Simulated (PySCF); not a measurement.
# Telling isomers of C₆H₇N₃ apart by NMR

PySCF calculation with GFN2-xTB structure and GIAO PBE0/pcSseg-1 shieldings; isolated molecule, single conformer, one averaged value for each set of equivalent atoms, non-relativistic.

Chemical shifts δ = σref − σ; ¹H (31.72 ppm) and ¹³C (186.93 ppm) vs TMS, all at this level. Where no couplings were computed, multiplicities follow the n + 1 count of equivalent neighbours, and m marks all less simple cases (inequivalent or close neighbours, rings, F or P nearby). Shifts are as computed. Against solution values, carbons near 30 ppm lie about +3 ppm off and those near 130 ppm about +5 ppm. Of 1211 compounds with measured shifts, 218 miss one by over three times the rms of a fit or turn the order of signals round; such compounds aren't used in these exercises.

(1) Tabulate the signals of `C#Cc1nnn(C)c1C`, `C#Cc1nn(C)nc1C`, `C#Cc1nc(C)n(C)n1`, `C=Cc1ncc(C)nn1`, `c1cnc(C2CC2)nn1` and their relative energies.

(2) What is the quickest way to tell C#Cc1nn(C)nc1C from C=Cc1ncc(C)nn1?

(3) What is the quickest way to tell C#Cc1nn(C)nc1C from c1cnc(C2CC2)nn1?

(4) What is the quickest way to tell C#Cc1nnn(C)c1C from C#Cc1nc(C)n(C)n1?

## Answers

(1) 
```json
{"SMILES": "C#Cc1nnn(C)c1C", "carbon types": "3×C 1×CH 2×CH3", "δC": "145.3, 133.6, 91.2, 79.5, 34.8, 10.5", "δH": "4.03 (s, 3H), 2.99 (s, 1H), 2.50 (s, 3H)", "E rel. (kcal/mol)": "24.4"}
{"SMILES": "C#Cc1nn(C)nc1C", "carbon types": "3×C 1×CH 2×CH3", "δC": "155.3, 133.9, 92.9, 79.1, 41.4, 13.1", "δH": "4.17 (s, 3H), 3.01 (s, 1H), 2.55 (s, 3H)", "E rel. (kcal/mol)": "19.1"}
{"SMILES": "C#Cc1nc(C)n(C)n1", "carbon types": "3×C 1×CH 2×CH3", "δC": "155.8, 149.0, 85.5, 81.0, 36.0, 13.9", "δH": "3.89 (s, 3H), 2.49 (s, 1H), 2.48 (s, 3H)", "E rel. (kcal/mol)": "8.2"}
{"SMILES": "C=Cc1ncc(C)nn1", "carbon types": "2×C 2×CH 1×CH2 1×CH3", "δC": "167.0, 161.5, 153.3, 143.3, 134.4, 22.3", "δH": "8.62 (s, 1H), 7.59 (m, 1H), 7.50 (m, 1H), 6.32 (m, 1H), 2.89 (s, 3H)", "E rel. (kcal/mol)": "0.0"}
{"SMILES": "c1cnc(C2CC2)nn1", "carbon types": "1×C 3×CH 2×CH2", "δC": "177.6, 153.9, 152.8, 20.2, 16.3", "δH": "9.42 (d, 1H), 8.44 (d, 1H), 2.87 (m, 1H), 1.27 (m, 2H), 1.22 (m, 2H)", "E rel. (kcal/mol)": "6.5"}
```

Energies are electronic energies at PBE0/pcSseg-1 on these geometries, without zero-point or thermal terms, each for the one conformer computed, which needn't be the lowest.

(2) Both give the same number of carbon signals, but DEPT or the intensities differ. The first has an alkyne carbon (C) at 79.1 ppm, the second a terminal =CH2 carbon at 134.4 ppm. Their most deshielded carbons lie at 155.3 and 167.0 ppm. In the proton spectra the most deshielded non-exchanging signals are 4.17 (s, 3H) and 8.62 (s, 1H).

(3) Count the carbon signals: 6 against 5. The first has an alkyne carbon (C) at 79.1 ppm, the second an aromatic CH next to a ring nitrogen at 153.9 ppm. Their most deshielded carbons lie at 155.3 and 177.6 ppm. In the proton spectra the most deshielded non-exchanging signals are 4.17 (s, 3H) and 9.42 (d, 1H).

(4) Both give the same number of carbon signals, with the same numbers of each carbon type, so the positions decide. The first has a substituted aromatic carbon next to a ring nitrogen (C) at 133.6 ppm, the second a substituted aromatic carbon next to a ring nitrogen (C) at 155.8 ppm. Their most deshielded carbons lie at 145.3 and 155.8 ppm.

Timing: 5 timed runs behind this (PBE0/pcSseg-1 NMR shielding; inputs of 16 atoms) took 73 s to 1.7 min of wall time each (median 84 s), on one thread (processor not recorded).
